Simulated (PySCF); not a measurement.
**B3H5BrN3**

B3H5BrN3 is a molecule, neutral, singlet. The structure was relaxed in the gas phase by PBE0-D3(BJ)/def2-SVP. No frequency run checks that it is a minimum.

SMILES: BrB1NBNBN1

```
atom   x (Å)   y (Å)   z (Å)
  N1  -0.313   1.043   0.977
  B2   1.000   0.494   0.850
  N3   1.185  -0.552  -0.101
  B4   0.126  -1.058  -0.911
  N5  -1.167  -0.472  -0.745
  B6  -1.396   0.571   0.190
 Br7  -3.165   1.342   0.388
  H8  -0.476   1.787   1.643
  H9   1.914   0.905   1.526
 H10   2.107  -0.955  -0.204
 H11   0.308  -1.947  -1.708
 H12  -1.939  -0.809  -1.305
```

Shieldings: GIAO PBE0/pcSseg-1. Shifts are against computed references at the same level: H TMS (σ 31.27 ppm). Core levels by delta-SCF with SCAN, pcX-2 on the ionised atom and pcseg-1 elsewhere, spin-free X2C; from the vacuum level, for chosen atoms.

Question: Give the shieldings and core levels atom by atom.

Answer: 
```tsv
atoms	bonded to	σ (ppm)	δ (ppm)	core level (eV)
N1 N5	2 B + 1 H	119.1	-	1s 404.99
B2 B4	2 N + 1 H	72.8	-	1s 196.08
N3	2 B + 1 H	121.8	-	1s 404.90
B6	1 Br + 2 N	70.0	-	1s 197.05
Br7	1 B	2519.0	-	-
H8 H12	1 N	25.68	5.59	-
H9 H11	1 B	26.54	4.72	-
H10	1 N	25.63	5.64	-
```

Values are those of this one static structure; atoms that internal rotation interchanges would show their mean in an NMR spectrum.

The core-hole states of B2, B6 are spin-contaminated (⟨S²⟩ 0.81, 0.81 against 0.75 for a pure doublet), so those values and differences from them are less sure.

Question: By CAM-B3LYP/def2-SVPD (TDDFT singlets, Tamm-Dancoff triplets, ionisation by delta-SCF), where does absorption start, and what does vertical ionisation take?

Answer: The lowest singlet lies at 6.91 eV (f 0.001), the strongest of the first 6 at 7.36 eV (f 0.340), the lowest triplet at 6.48 eV; vertical ionisation takes 10.12 eV.

Shieldings and excitations lack spin-orbit coupling, which matters at and next to atoms heavier than Zn.
